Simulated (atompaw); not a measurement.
Pseudopotential generation for Np (Z = 93): PAW (atompaw), PBE, non-relativistic.

* Element: Np
* Generator: atompaw 4.2.0.5
* Type: PAW
* Functional: PBE
* Relativity: non-relativistic
* Frozen core: [Xe] 4f14 5d10
* Valence charge: 15
* Reference configuration: 5f4 6s2 6p6 6d1 7s2 7p0
* Partial waves: 6s (bound): rc 2.95 bohr; 7s (bound): rc 3.00 bohr; 6p (bound): rc 3.00 bohr; 7p (bound, empty): rc 3.00 bohr; 6d (bound): rc 3.00 bohr; 6d channel at 0.25 Ry: rc 3.00 bohr; 5f (bound): rc 1.95 bohr; 5f channel at 2.5 Ry: rc 1.95 bohr
* Local potential: vpsmatchnc scheme with l = 4 at 0 Ry, radius 2.25 bohr
* Core correction: smooth core density matched at 2.80 bohr
* Augmentation charge: gaussian compensation charge, radius 2.25 bohr; PAW radius 3.00 bohr; waves and projectors: custom rrkj vanderbiltortho

All-electron outer shells of the reference configuration (PBE, non-relativistic, ld1.x):

| shell | level (eV) | outermost node (bohr) | outermost maximum (bohr) |
| --- | --- | --- | --- |
| 5p | -199.37 | 0.42 | 0.73 |
| 5d | -110.70 | 0.42 | 0.78 |
| 6s | -36.92 | 0.87 | 1.52 |
| 6p | -22.83 | 0.91 | 1.66 |
| 5f | -11.14 | 0.42 | 0.96 |
| 6d | -3.75 | 1.04 | 2.24 |
| 7s | -3.47 | 1.98 | 4.02 |
| 7p | -1.43 | 2.27 | 5.04 |

Question: Does this generation succeed?

Answer: No. atompaw 4.2.0.5 stopped with "atompaw: The overlap operator has at least one negative eigenvalue!": the overlap operator built from these waves and projectors is not positive definite.

Run time: the atompaw run behind this lasted 1.2 s of wall time on one thread (processor not recorded).
